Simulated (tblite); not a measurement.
Parent: `[CH3:1][c:2]1[p:3][cH:4][s:5][c:6]1[CH3:7]`, C5H7PS.

The geometries are computed with GFN2-xTB (gas phase). One conformer each, not checked by frequencies here.

| coordinate of the parent | value |
| --- | --- |
| C1–C2 | 1.499 Å |
| C2–P3 | 1.779 Å |
| P3–C4 | 1.701 Å |
| C4–S5 | 1.713 Å |
| S5–C6 | 1.729 Å |
| C6–C7 | 1.492 Å |
| C2–C6 | 1.361 Å |
| C1–C2–P3 | 121.2° |
| C1–C2–C6 | 121.7° |
| P3–C2–C6 | 117.1° |
| C2–P3–C4 | 93.2° |
| P3–C4–S5 | 118.4° |
| C4–S5–C6 | 95.2° |
| S5–C6–C7 | 118.7° |
| C2–C6–S5 | 116.1° |
| C2–C6–C7 | 125.2° |

Task: How does the shared frame change in `[CH3:1][c:2]1[p:3][cH:4][s:5][c:6]1[N:7]([CH3:8])[CH3:9]`, C6H10NPS? Atoms pair as C1 = C1, C2 = C2, P3 = P3, C4 = C4, S5 = S5, C6 = C6 (parent first).

Result: 
| parent | relative | value in the relative | change |
| --- | --- | --- | --- |
| C1–C2 | C1–C2 | 1.501 Å | +0.002 |
| C2–P3 | C2–P3 | 1.777 Å | -0.002 |
| P3–C4 | P3–C4 | 1.700 Å | -0.001 |
| C4–S5 | C4–S5 | 1.711 Å | -0.002 |
| S5–C6 | S5–C6 | 1.755 Å | +0.026 |
| C2–C6 | C2–C6 | 1.365 Å | +0.004 |
| C1–C2–P3 | C1–C2–P3 | 120.5° | -0.7 |
| C1–C2–C6 | C1–C2–C6 | 122.2° | +0.5 |
| P3–C2–C6 | P3–C2–C6 | 117.2° | +0.1 |
| C2–P3–C4 | C2–P3–C4 | 93.6° | +0.4 |
| P3–C4–S5 | P3–C4–S5 | 118.7° | +0.3 |
| C4–S5–C6 | C4–S5–C6 | 94.9° | -0.3 |
| C2–C6–S5 | C2–C6–S5 | 115.5° | -0.6 |

Of the parent's bonds, S5–C6 changes most (+0.026 Å). Bonds of the relative outside the shared frame: C6–N7 1.387, N7–C8 1.452, N7–C9 1.446 Å. Point group Cs → C1.

Task: How does the shared frame change in `[CH3:1][c:2]1[s:3][cH:4][p:5][c:6]1[C:7]#[N:8]`, C5H4NPS? Atoms pair as C1 = C7, C2 = C6, P3 = P5, C4 = C4, S5 = S3, C6 = C2, C7 = C1 (parent first).

Result: 
```tsv
parent	relative	value in the relative	change
C1–C2	C7–C6	1.405 Å	-0.094
C2–P3	C6–P5	1.787 Å	+0.008
P3–C4	P5–C4	1.701 Å	0.000
C4–S5	C4–S3	1.716 Å	+0.003
S5–C6	S3–C2	1.721 Å	-0.008
C6–C7	C2–C1	1.489 Å	-0.003
C2–C6	C6–C2	1.371 Å	+0.010
C1–C2–P3	C7–C6–P5	120.8°	-0.4
C1–C2–C6	C7–C6–C2	121.1°	-0.6
P3–C2–C6	P5–C6–C2	118.1°	+1.0
C2–P3–C4	C6–P5–C4	92.0°	-1.2
P3–C4–S5	P5–C4–S3	119.2°	+0.8
C4–S5–C6	C4–S3–C2	95.4°	+0.2
S5–C6–C7	S3–C2–C1	119.3°	+0.6
C2–C6–S5	C6–C2–S3	115.3°	-0.8
C2–C6–C7	C6–C2–C1	125.4°	+0.2
```

Of the parent's bonds, C1–C2 changes most (-0.094 Å). Bonds of the relative outside the shared frame: C7≡N8 1.147 Å.

Cost: 3 timed runs behind this (GFN2-xTB geometry optimisation; inputs of 12 to 19 atoms) needed 0.25 to 0.96 s of wall time each, on one thread of Arm Neoverse V1 or Arm Neoverse V2. The hosts were shared with other jobs, which can slow a run.
